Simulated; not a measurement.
Total energies of Be porphine (C₂₀H₁₂BeN₄) from the program at PBE0-D4/def2-TZVP, gas phase (1 Eh = 27.2114 eV = 2625.5 kJ/mol). The reference geometry is relaxed at PBE-D4/def2-SVP.

```tsv
state	geometry	energy (Eh)
charge 0 singlet	reference	-1002.43909
charge 1 doublet	reference	-1002.18867
charge -1 doublet	reference	-1002.48551
free C atom (triplet)	–	-37.80537
free N atom (quartet)	–	-54.54382
free H atom (doublet)	–	-0.50104
free Be atom (singlet)	–	-14.63549
```

Single mean-field runs in def2-TZVP are fitted with def2-universal-jkfit.

Question: Work out the vertical ionisation energy to the doublet.

Answer: E(charge 1 doublet) − E(charge 0 singlet) = -1002.18867 − (-1002.43909) = 0.25042 Eh = 6.81 eV. For comparison, −ε of the highest occupied level is 5.61 eV at this level, 1.20 eV less.

Question: Work out the vertical electron affinity, to the doublet.

Answer: E(charge 0 singlet) − E(charge -1 doublet) = -1002.43909 − (-1002.48551) = 0.04642 Eh = 1.26 eV. The basis lacks diffuse functions, which makes affinities too small.

Question: Give the fundamental gap IE − EA, the Mulliken electronegativity (IE + EA)/2 and the hardness (IE − EA)/2.

Answer: From the values in Eh: IE − EA = 0.25042 − 0.04642 = 0.20400 Eh = 5.55 eV; (IE + EA)/2 = 4.04 eV; (IE − EA)/2 = 2.78 eV. The HOMO–LUMO gap of the same run is 3.23 eV, 2.32 eV smaller than the fundamental gap.

Question: What is the binding energy per atom against free atoms?

Answer: Atoms: 20 × (-37.80537) + 4 × (-54.54382) + 12 × (-0.50104) + 1 × (-14.63549) = -994.93065 Eh. Binding: -994.93065 − (-1002.43909) = 7.50844 Eh = 204.32 eV, or 5.52 eV for each of 37 atoms (no zero-point energy, no counterpoise term).

Cost: 3 timed runs behind this (PBE0-D4/def2-TZVP single point; inputs of 37 atoms) needed 7.5 to 18 s of wall time each, on one NVIDIA H100 GPU, with 2 threads of AMD EPYC 7R13. Launch command: `dft run in.yaml --threads 2 --pin off --events-out ev --progress --plain --max-ram 22528MiB --backend cuda --devices 0, --max-vram 18GiB`. The hosts and some GPUs were shared, so the times are rough. The program was a development build.
